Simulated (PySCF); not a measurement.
A mixed set of molecules.

All values: CAM-B3LYP/def2-SVPD (PySCF) at GFN2-xTB geometries, gas phase, one conformer each. Core orbitals are frozen in the response; Δα² is half the sum of the squared differences of the principal polarisabilities.

Question: Rank by mean static polarisability, highest first.
A. `C=CCC(=O)F`
B. `[Si@@]1(OCC1=C)(O[SiH3])Cl`
C. `CP(C)CC(F)(F)F`
D. `OC(=O)/C=C\Cl`
E. `FC1=COCC1`
F. `C([SiH3])[P@H](C=C)=S`

Answer: F (16.41 Å³), B (14.83 Å³), C (11.46 Å³), D (8.79 Å³), A (7.64 Å³), E (7.20 Å³).

Question: Rank by dipole moment, highest first.
A. `[O:1]=[C:2]([OH:3])/[CH:4]=[CH:5]\[Cl:6]` with O1–C2–O3–H 0°, O1–C2–C4–C5 180°
B. `[CH2:1]=[CH:2][P@H:3](=[S:4])[CH2:5][SiH3:6]` with C1–C2–P3–S4 -114°, C2–P3–C5–Si6 -169°
C. `[CH2:1]=[C:2]([CH3:3])[C:4](=[O:5])[F:6]` with C1–C2–C4–O5 180°
D. `[CH3:1][P:2]([CH3:3])[CH2:4][C:5]([F:6])([F:7])[F:8]` with C1–P2–C4–C5 -86°
E. `[CH2:1]=[CH:2][CH2:3][C:4](=[O:5])[F:6]` with C1–C2–C3–C4 132°, C2–C3–C4–O5 7°
F. `[CH2:1]=[C:2]1[CH2:3][O:4][Si@@:5]1([Cl:6])[O:7][SiH3:8]` with O4–Si5–O7–Si8 -72°

Answer: B (4.52 D), C (3.50 D), D (3.33 D), E (3.06 D), F (1.79 D), A (1.63 D).

All values together:

```json
{"SMILES": "C=C[P@H](=S)C[SiH3]", "formula": "C3H9PSSi", "μ (D)": "4.52", "HOMO (eV)": "-7.78", "LUMO (eV)": "0.17", "α (Å³)": "16.41", "Δα (Å³)": "5.42", "electrons": "72", "α per electron (Å³)": "0.228"}
{"SMILES": "C=CCC(=O)F", "formula": "C4H5FO", "μ (D)": "3.06", "HOMO (eV)": "-9.53", "LUMO (eV)": "0.55", "α (Å³)": "7.64", "Δα (Å³)": "3.12", "electrons": "46", "α per electron (Å³)": "0.166"}
{"SMILES": "FC1=COCC1", "formula": "C4H5FO", "μ (D)": "1.61", "HOMO (eV)": "-7.56", "LUMO (eV)": "1.30", "α (Å³)": "7.20", "Δα (Å³)": "2.38", "electrons": "46", "α per electron (Å³)": "0.157"}
{"SMILES": "C=C(C)C(=O)F", "formula": "C4H5FO", "μ (D)": "3.50", "HOMO (eV)": "-9.82", "LUMO (eV)": "-0.87", "α (Å³)": "7.81", "Δα (Å³)": "4.18", "electrons": "46", "α per electron (Å³)": "0.170"}
{"SMILES": "C=C1CO[Si@@]1(Cl)O[SiH3]", "formula": "C3H7ClO2Si2", "μ (D)": "1.79", "HOMO (eV)": "-9.25", "LUMO (eV)": "0.41", "α (Å³)": "14.83", "Δα (Å³)": "3.49", "electrons": "86", "α per electron (Å³)": "0.172"}
{"SMILES": "CP(C)CC(F)(F)F", "formula": "C4H8F3P", "μ (D)": "3.33", "HOMO (eV)": "-8.34", "LUMO (eV)": "1.18", "α (Å³)": "11.46", "Δα (Å³)": "2.14", "electrons": "74", "α per electron (Å³)": "0.155"}
{"SMILES": "O=C(O)/C=C\\Cl", "formula": "C3H3ClO2", "μ (D)": "1.63", "HOMO (eV)": "-9.39", "LUMO (eV)": "-0.74", "α (Å³)": "8.79", "Δα (Å³)": "5.83", "electrons": "54", "α per electron (Å³)": "0.163"}
```

Conformers: `[CH2:1]=[CH:2][P@H:3](=[S:4])[CH2:5][SiH3:6]` with C1–C2–P3–S4 -114°, C2–P3–C5–Si6 -169°; `[CH2:1]=[CH:2][CH2:3][C:4](=[O:5])[F:6]` with C1–C2–C3–C4 132°, C2–C3–C4–O5 7°; `[CH2:1]=[C:2]([CH3:3])[C:4](=[O:5])[F:6]` with C1–C2–C4–O5 180°; `[CH2:1]=[C:2]1[CH2:3][O:4][Si@@:5]1([Cl:6])[O:7][SiH3:8]` with O4–Si5–O7–Si8 -72°; `[CH3:1][P:2]([CH3:3])[CH2:4][C:5]([F:6])([F:7])[F:8]` with C1–P2–C4–C5 -86°; `[O:1]=[C:2]([OH:3])/[CH:4]=[CH:5]\[Cl:6]` with O1–C2–O3–H 0°, O1–C2–C4–C5 180°.

Q: How closely does the mean polarisability follow the number of electrons in this set?

A: The correlation coefficient is 0.89; α per electron runs from 0.155 to 0.228 Å³.

Time and hardware: 7 timed runs behind this (TDDFT CAM-B3LYP/def2-SVPD; inputs of 9 to 16 atoms) took 13 s to 2 min of wall time each (median 25 s), on one thread of Arm Neoverse N1 or Arm Neoverse V1 (where recorded). Some hosts were shared with other jobs, which can slow a run.
